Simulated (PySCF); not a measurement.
Constitutional and geometric isomers with formula H4B2Si. Gas-phase values, no solvent. One relaxed conformer stands for each flexible species; it need not be the lowest. Strings in code marks are SMILES.

Method: B3LYP-D3(BJ)/def2-TZVP (PySCF). All candidates: neutral, multiplicity 1. B3LYP has the VWN-RPA correlation part, as in Gaussian. Delta-SCF ions had no search for a lower state. Excitations are Tamm–Dancoff values on a coarser integration grid. The basis has no diffuse functions, so Rydberg states are missing or too high.

- T1 excitation (TDA) = 2.80 eV
- HOMO = -5.69 eV
- vertical ionisation energy (Delta-SCF) = 7.99 eV

Name which member has these values.
A. `[H]/B=[SiH]\B`
B. `B=B[SiH3]`
C. `B1B[SiH2]1`
D. `BB=[SiH2]`

B, `B=B[SiH3]`. The others give `B1B[SiH2]1`: 2.67 eV, -6.75 eV, 9.03 eV; `BB=[SiH2]`: 1.60 eV, -6.15 eV, 8.30 eV; `[H]/B=[SiH]\B`: 1.28 eV, -6.09 eV, 8.28 eV
